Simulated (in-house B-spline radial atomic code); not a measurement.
Radial electron density of the einsteinium ion Es⁴⁸⁺, [Kr] 4d10 4f5. Computed with a B-spline radial code for spherical atoms: Dirac-Kohn-Sham AM05, spherical fractional occupations, Fermi nucleus of rms radius 5.85048 fm.

Columns: r (bohr), 4πr²n(r) (electrons per bohr), bar.

```
0.000202    3.912 #
0.000242    5.126 #
0.000291    6.705 ##
0.000349    8.675 ##
0.000418    11.14 ###
0.000502    14.27 ###
0.000602    18.14 ####
0.000723    22.98 #####
0.000867    28.86 #######
 0.00104    36.02 ########
 0.00125    44.71 ##########
  0.0015    54.89 ############
  0.0018    66.69 ###############
 0.00215    79.66 ##################
 0.00258    94.25 #####################
  0.0031    109.7 #########################
 0.00372      125 ############################
 0.00446    139.1 ################################
 0.00535    150.6 ##################################
 0.00642    158.1 ####################################
 0.00771    160.5 ####################################
 0.00924    157.7 ####################################
  0.0111    150.8 ##################################
  0.0133    143.1 ################################
   0.016    138.9 ###############################
  0.0191    142.4 ################################
   0.023    155.5 ###################################
  0.0276    174.4 #######################################
  0.0331    190.4 ###########################################
  0.0397    194.2 ############################################
  0.0476      183 #########################################
  0.0571    165.6 ######################################
  0.0685    158.7 ####################################
  0.0822    170.1 #######################################
  0.0986    185.8 ##########################################
   0.118    179.9 #########################################
   0.142    144.5 #################################
    0.17    107.8 ########################
   0.204    98.01 ######################
   0.245    107.7 ########################
   0.294    102.3 #######################
   0.353    69.94 ################
   0.423    32.48 #######
   0.507    9.734 ##
   0.609    1.738 
    0.73   0.1784 
   0.876 0.009251 
    1.05 0.0002241
```

On this grid the curve has 4 maxima, near 0.00771, 0.0397, 0.0986, 0.245 bohr.

The 4d5/2 radial function P(r) = rR(r), positive near the nucleus, with its small component Q(r) (sign convention: Q ≈ (P' + κP/r)/2c):

```tsv
r (bohr)	P	Q
0.00372	0.002135	-0.0002588
0.00535	0.005836	-0.0007051
0.00771	0.01567	-0.001887
0.0111	0.04062	-0.004869
0.016	0.1007	-0.01201
0.023	0.2316	-0.02754
0.0331	0.484	-0.05762
0.0476	0.8732	-0.1053
0.0685	1.257	-0.1588
0.0986	1.2	-0.1787
0.142	0.2082	-0.1181
0.204	-1.366	0.003419
0.294	-2.086	0.08195
0.423	-1.294	0.06124
0.609	-0.3182	0.01592
0.876	-0.02324	0.001191
```

The run behind this took 0.88 s of wall time on one thread (processor not recorded).
